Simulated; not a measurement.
Isolated molecules relaxed with PBE0-D4/def2-TZVP; ΔE leaves out vibrations. CCSD(T)/CBS adds triple-zeta CCSD(T) − MP2 to the extrapolated MP2 energy (def2 sets, frozen cores). DFT in def2-TZVPP. Elements past krypton have def2 core potentials. For Ge, In outer-core shells are correlated without core-valence functions, which leaves a few kJ/mol of doubt a bond. Scalar relativity is left out up to krypton. One conformer a species, not always the lowest.

Reaction (ligand exchange at the Si–C bond): `[BH2][GeH2][CH2][SiH3]` + `[NH2][InH][OH]` → `[OH][InH][NH][SiH3]` + `[BH2][GeH2][CH3]`

| species | PBE0-D4 energy (Eh) |
| --- | --- |
| `[BH2][GeH2][CH2][SiH3]` | -2434.38302 |
| `[NH2][InH][OH]` | -322.44609 |
| `[OH][InH][NH][SiH3]` | -613.04799 |
| `[BH2][GeH2][CH3]` | -2143.80055 |

Problem. Work out ΔE.

Solution. ΔE = (-613.04799) + (-2143.80055) − (-2434.38302) − (-322.44609) = -0.01943 Eh = -51.0 kJ/mol. CCSD(T)/CBS gives -56.4 kJ/mol.

Largest T1 diagnostic among the species: 0.016.

In def2-TZVPP, CCSD(T) changes the Hartree–Fock value by +13.3 kJ/mol (the triples alone add +1.5 kJ/mol) and MP2 changes it by +12.8 kJ/mol. The D4 term adds +3.4 kJ/mol with B3LYP and +2.0 kJ/mol with PBE0; it sums over pairs of atoms, weighted by their polarisabilities, and B3LYP, whose exchange is more repulsive, gets the larger term.

B3LYP here is the variant with VWN-RPA as its local correlation; programs differ in this.

Wall-clock times of runs on species here (7 to 13 atoms): PBE0-D4/def2-TZVPP single point (4 runs), 1.7 to 3.3 s each; PBE0-D4/def2-TZVP vibrational analysis (3 runs), 55 s to 2.3 min each. They ran on 2 to 4 threads of various AMD EPYC, Arm Neoverse and Intel Xeon processors. The hosts were shared with other jobs. The program was a development build.
